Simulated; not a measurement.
`BN([SiH2][SiH3])c1ccccc1`, relaxed with RKS PBE-D4/def2-SVP from a rough embedded geometry. The force threshold is 0.03 eV/Å; the program also tests the step.

Total charge 0; spin multiplicity 1.

Start:

```xyz
22

B     2.709   -0.367    0.655
N     1.401    0.054   -0.049
Si    1.509    0.575   -1.766
Si   -0.247   -0.429   -2.913
C     0.148    0.051    0.677
C    -0.754    1.154    0.548
C    -1.980    1.117    1.226
C    -2.349    0.026    2.035
C    -1.458   -1.036    2.105
C    -0.222   -1.039    1.444
H     3.737   -0.272    0.061
H     2.682   -0.585    1.797
H     1.417    2.067   -1.864
H     2.768    0.120   -2.382
H    -0.094   -1.848   -2.816
H    -0.139    0.038   -4.351
H    -1.501    0.088   -2.353
H    -0.491    2.022   -0.075
H    -2.631    1.970    1.130
H    -3.249    0.087    2.537
H    -1.706   -1.860    2.778
H     0.451   -1.931    1.577
```

```json
{"step": "1", "energy (eV)": "-24309.2263", "largest force (eV/Å)": "3.435", "largest move (Å)": "0.000"}
{"step": "2", "energy (eV)": "-24309.6756", "largest force (eV/Å)": "1.421", "largest move (Å)": "0.161"}
{"step": "3", "energy (eV)": "-24309.8191", "largest force (eV/Å)": "0.651", "largest move (Å)": "0.137"}
{"step": "4 (rejected)", "energy (eV)": "-24309.8185", "largest force (eV/Å)": "0.413", "largest move (Å)": "0.154"}
{"step": "5", "energy (eV)": "-24309.8440", "largest force (eV/Å)": "0.252", "largest move (Å)": "0.077"}
{"step": "6", "energy (eV)": "-24309.8470", "largest force (eV/Å)": "0.113", "largest move (Å)": "0.057"}
{"step": "7", "energy (eV)": "-24309.8472", "largest force (eV/Å)": "0.057", "largest move (Å)": "0.065"}
{"step": "8", "energy (eV)": "-24309.8486", "largest force (eV/Å)": "0.050", "largest move (Å)": "0.031"}
{"step": "9", "energy (eV)": "-24309.8494", "largest force (eV/Å)": "0.024", "largest move (Å)": "0.052"}
{"step": "10", "energy (eV)": "-24309.8500", "largest force (eV/Å)": "0.042", "largest move (Å)": "0.092"}
{"step": "11", "energy (eV)": "-24309.8503", "largest force (eV/Å)": "0.050", "largest move (Å)": "0.043"}
{"step": "12", "energy (eV)": "-24309.8507", "largest force (eV/Å)": "0.037", "largest move (Å)": "0.025"}
{"step": "13", "energy (eV)": "-24309.8511", "largest force (eV/Å)": "0.027", "largest move (Å)": "0.037"}
{"step": "14", "energy (eV)": "-24309.8513", "largest force (eV/Å)": "0.025", "largest move (Å)": "0.043"}
{"step": "15", "energy (eV)": "-24309.8515", "largest force (eV/Å)": "0.026", "largest move (Å)": "0.064"}
```

End:

```xyz
22

B     2.692   -0.286    0.653
N     1.494    0.112    0.010
Si    1.493    0.630   -1.721
Si   -0.337   -0.388   -2.805
C     0.222    0.078    0.668
C    -0.667    1.168    0.554
C    -1.924    1.126    1.175
C    -2.310    0.001    1.918
C    -1.428   -1.086    2.033
C    -0.174   -1.054    1.408
H     3.732   -0.272    0.022
H     2.658   -0.624    1.821
H     1.396    2.132   -1.833
H     2.804    0.202   -2.311
H    -0.420   -1.832   -2.382
H    -0.122   -0.331   -4.296
H    -1.635    0.297   -2.478
H    -0.359    2.063   -0.007
H    -2.603    1.987    1.081
H    -3.296   -0.031    2.404
H    -1.723   -1.978    2.607
H     0.509   -1.913    1.479
```

Run time 28 s (4 threads of an AMD EPYC 7R13 on a shared host and a share of an NVIDIA H100 80 GB); peak host memory 0.88 GiB.
